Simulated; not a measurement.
Consider the formal exchange of groups at a C–O bond: `CO[SiH2]F` + `[OH][GeH]([OH])[Cl]` → `[CH3][Ge]([OH])([OH])[Cl]` + `O[SiH2]F`.

Isolated molecules relaxed with PBE0-D4/def2-TZVP; ΔE leaves out vibrations. CCSD(T)/CBS is the MP2 limit (def2-TZVPP, def2-QZVPP) plus CCSD(T) − MP2 in def2-TZVPP, frozen cores. Functionals use def2-TZVPP. HSE06 is defined as in plane-wave codes. For Ge outer-core shells are correlated without core-valence functions, which leaves a few kJ/mol of doubt a bond. Scalar relativity is left out up to krypton. One conformer a species, not always the lowest.

```json
{"level": "LDA (SPW92)", "ΔE (kcal/mol)": "-23.9", "difference from CCSD(T)/CBS": "2.2"}
{"level": "B97M-V", "ΔE (kcal/mol)": "-23.7", "difference from CCSD(T)/CBS": "2.4"}
{"level": "PBE0-D4", "ΔE (kcal/mol)": "-24.7", "difference from CCSD(T)/CBS": "1.4"}
{"level": "r2SCAN0-D4", "ΔE (kcal/mol)": "-25.3", "difference from CCSD(T)/CBS": "0.8"}
{"level": "HSE06-D4", "ΔE (kcal/mol)": "-24.7", "difference from CCSD(T)/CBS": "1.4"}
{"level": "BHLYP-D4", "ΔE (kcal/mol)": "-23.5", "difference from CCSD(T)/CBS": "2.6"}
{"level": "CAM-B3LYP-D4", "ΔE (kcal/mol)": "-23.2", "difference from CCSD(T)/CBS": "2.9"}
{"level": "B2PLYP", "ΔE (kcal/mol)": "-24.2", "difference from CCSD(T)/CBS": "1.9"}
{"level": "PBE-QIDH", "ΔE (kcal/mol)": "-25.7", "difference from CCSD(T)/CBS": "0.4"}
{"level": "r2SCAN", "ΔE (kcal/mol)": "-24.9", "difference from CCSD(T)/CBS": "1.2"}
{"level": "r2SCANh", "ΔE (kcal/mol)": "-25.0", "difference from CCSD(T)/CBS": "1.1"}
{"level": "r2SCAN0", "ΔE (kcal/mol)": "-25.2", "difference from CCSD(T)/CBS": "0.9"}
{"level": "BHLYP", "ΔE (kcal/mol)": "-22.9", "difference from CCSD(T)/CBS": "3.2"}
{"level": "CCSD/def2-TZVPP", "ΔE (kcal/mol)": "-25.1", "difference from CCSD(T)/CBS": "1.0"}
{"level": "HF/CBS(def2)", "ΔE (kcal/mol)": "-21.0", "difference from CCSD(T)/CBS": "5.1"}
{"level": "MP2/CBS(def2)", "ΔE (kcal/mol)": "-28.0", "difference from CCSD(T)/CBS": "-1.9"}
{"level": "CCSD(T)/CBS", "ΔE (kcal/mol)": "-26.1", "difference from CCSD(T)/CBS": "0"}
```

Largest T1 diagnostic among the species: 0.011.

In def2-TZVPP, CCSD(T) changes the Hartree–Fock value by −4.1 kcal/mol (the triples alone add −0.3 kcal/mol) and MP2 changes it by −6.0 kcal/mol. Leaving LDA and LC-ωPBE aside and taking each functional with its dispersion term where it has one, the values, not all of them listed here, spread over 2.8 kcal/mol, from PBE-QIDH to BLYP-D4. At CCSD(T), def2-SVP lies +5.7 kcal/mol from the extrapolated value and def2-TZVPP +0.6 kcal/mol.

CCSD(T)/CBS has its own doubt, a few kJ/mol and more with outer-core shells, so smaller differences from it don't rank the levels.

Wall-clock times of runs on species here (6 to 10 atoms): BLYP-D4/def2-TZVPP single point (4 runs), 1.2 to 2.6 s each; PBE0-D4/def2-TZVPP single point (4 runs), 1.4 to 5.5 s each; B3LYP-D4/def2-TZVPP single point (4 runs), 2.2 to 6.5 s each; r2SCAN0-D4/def2-TZVPP single point (4 runs), 2.9 to 7 s each; MP2/def2-QZVPP single point (3 runs), 7.5 to 27 s each; PBE0-D4/def2-TZVP vibrational analysis (4 runs), 38 s to 3.1 min each. They ran on 2 to 4 threads of AMD EPYC 7R13 (where recorded). Some hosts were shared with other jobs. The program was a development build.
